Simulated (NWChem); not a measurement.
```csv
,SMILES,formula,geometry optimised at
A,[W](=[S])(=[O])([NH2])[OH],WNH3SO2,PBE0/def2-SVP
B,C1CO[SiH2]1,C2H6OSi,PBE-D3(BJ)/def2-SVP
C,C[O][AlH2],CH5AlO,PBE0/def2-SVP
D,C1=[NH]->[Zn]([NH]1)[F],CH3FN2Zn,B3LYP/6-31G* (spherical d)
```

Task: Rank by dipole moment, lowest first, as NWChem gives it at RPBE/def2-SVP; def2 core potentials past Kr. Flexible species stand in one conformer each, which need not be the lowest.

Result: C (0.97 D), B (1.74 D), A (3.69 D), D (4.55 D)
